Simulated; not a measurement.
Two isomers of C2H5NOSi: A = `OC1=NC[SiH2]1`, B = `NC1=C[SiH2]O1`.

Program: an electronic-structure code. Geometries: PBE0-D4/def2-TZVP. ΔE: electronic, gas phase. CCSD(T)/CBS adds triple-zeta CCSD(T) − MP2 to the extrapolated MP2 energy (def2 sets, frozen cores). DFT in def2-TZVPP. B3LYP here is the variant with VWN-RPA as its local correlation; programs differ in this. One conformer a species, not always the lowest.

Problem. Which isomer does CCSD(T)/CBS put lower? Give the gap. (An estimate is asked.)

Solution. The program gave: B, by 108.1 kJ/mol.

Problem. Give E(B) − E(A) in kJ/mol with B3LYP-D4, CCSD(T)/def2-TZVPP, PBE0-D4, CCSD/def2-TZVPP, r2SCAN-D4, HF/def2-TZVPP, MP2/def2-TZVPP. (An estimate is asked.)

Solution. The calculation gave: B3LYP-D4 -109.0, CCSD(T)/def2-TZVPP -104.3, PBE0-D4 -109.7, CCSD/def2-TZVPP -108.3, r2SCAN-D4 -116.3, HF/def2-TZVPP -124.8, MP2/def2-TZVPP -113.4. None reverses the order clearly.

Largest T1 diagnostic: 0.014.

In def2-TZVPP, CCSD(T) changes the Hartree–Fock value by +20.5 kJ/mol (the triples alone add +4.0 kJ/mol) and MP2 changes it by +11.4 kJ/mol. From PBE to PBE0 (25 % exact exchange), in def2-TZVPP and without D4, E(B) − E(A) moves by −10.5 kJ/mol.

Wall-clock times of runs on species here (10 atoms): PBE0-D4/def2-TZVPP single point (2 runs), 2.3 to 2.9 s each; PBE0-D4/def2-TZVP vibrational analysis, 2.3 min. They ran on 4 threads of Arm Neoverse V1 or virtual AMD Turin. The hosts were shared, so the times are rough. The program was a development build.
